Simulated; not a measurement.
Reactions of `C=C(Cl)OCC`.

Gas-phase electronic energies from the program, PBE0-D4/def2-TZVP geometries. CCSD(T)/CBS adds triple-zeta CCSD(T) − MP2 to the extrapolated MP2 energy (def2 sets, frozen cores). For Br outer-core shells are correlated without core-valence functions, which leaves a few kJ/mol of doubt a bond. Scalar relativity is left out up to krypton. One conformer a species, not always the lowest.

Problem. Order these by ΔE at CCSD(T)/CBS, lowest first. (Best estimate.)
A. `C=C(Cl)OCC` + `O[SiH](F)O[SiH2]F` → `CO[SiH](F)O[SiH2]F` + `C=C(Cl)OC`
B. `C=C(Cl)OCC` + `O[Si](O)(O)S` → `CCS[Si](O)(O)O` + `C=C(O)Cl`
C. `C=C(Cl)OCC` + HBr → `C=C(Cl)Br` + `CCO`
D. `C=C(Cl)OCC` + `OC1N[SiH2]1` → `CN1[SiH2]C1O` + `C=C(Cl)OC`
E. `C=C(Cl)OCC` + `BNB` → `BN(B)CC` + `C=C(O)Cl`

Solution. B (-22.0 kJ/mol), E (-4.4 kJ/mol), C (+16.1 kJ/mol), D (+32.6 kJ/mol), A (+71.0 kJ/mol).

Largest T1 diagnostic: 0.013, for `OC1N[SiH2]1`.

Wall times of runs on species here: PBE0-D4/def2-TZVP vibrational analysis (9 runs), 3.5 s to 3.1 min each. They ran on 2 to 4 threads of various AMD EPYC, Arm Neoverse and Intel Xeon processors (where recorded). Some shared hosts; development build.
